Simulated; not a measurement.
`C[Te]C(C)=N` + `CB(O)[SeH]` → `COB(C)[SeH]` + `C[Te]C=N`  (substitution at a C–C bond)

Isolated molecules relaxed with PBE0-D4/def2-TZVP; ΔE leaves out vibrations. CCSD(T)/CBS adds triple-zeta CCSD(T) − MP2 to the extrapolated MP2 energy (def2 sets, frozen cores). DFT in def2-TZVPP. B3LYP here is the variant with VWN-RPA as its local correlation; programs differ in this. def2 core potentials past Kr. For Se, Te outer-core shells are correlated without core-valence functions, which leaves a few kJ/mol of doubt a bond. Scalar relativity is left out up to krypton. Each species was taken in one conformer, which may not be the lowest.

Is it downhill or uphill in electronic energy at CCSD(T)/CBS, and by how much? (Estimate.)

The program gave: Uphill: ΔE = +75.4 kJ/mol.

What do these levels give: B3LYP-D4, ωB97M-V, B2PLYP, PBE, r2SCAN, PBE0, HF/def2-TZVPP, MP2/def2-TZVPP, SCS-MP2/def2-QZVPP, HF/CBS(def2), MP2/CBS(def2), CCSD/CBS(def2)? (Best estimate.)

The program gave: B3LYP-D4 70.2, ωB97M-V 71.9, B2PLYP 71.7, PBE 73.7, r2SCAN 76.2, PBE0 74.3, HF/def2-TZVPP 62.1, MP2/def2-TZVPP 80.8, SCS-MP2/def2-QZVPP 74.8, HF/CBS(def2) 61.6, MP2/CBS(def2) 83.0, CCSD/CBS(def2) 73.5 kJ/mol.

Largest T1 diagnostic among the species: 0.012.

In def2-TZVPP, CCSD(T) changes the Hartree–Fock value by +11.0 kJ/mol (the triples alone add +1.9 kJ/mol) and MP2 changes it by +18.6 kJ/mol.

Wall-clock times of runs on species here (9 to 12 atoms): PBE0-D4/def2-TZVPP single point (4 runs), 1.6 to 19 s each; B97M-V/def2-TZVPP single point, 7.5 s; PBE0-D4/def2-TZVP relaxation (4 runs), 38 s to 2.2 min each; CCSD(T)/def2-TZVPP single point (4 runs), 78 s to 16 min each. They ran on 4 threads of various AMD EPYC and Arm Neoverse processors. The hosts were shared, and the program was a development build.
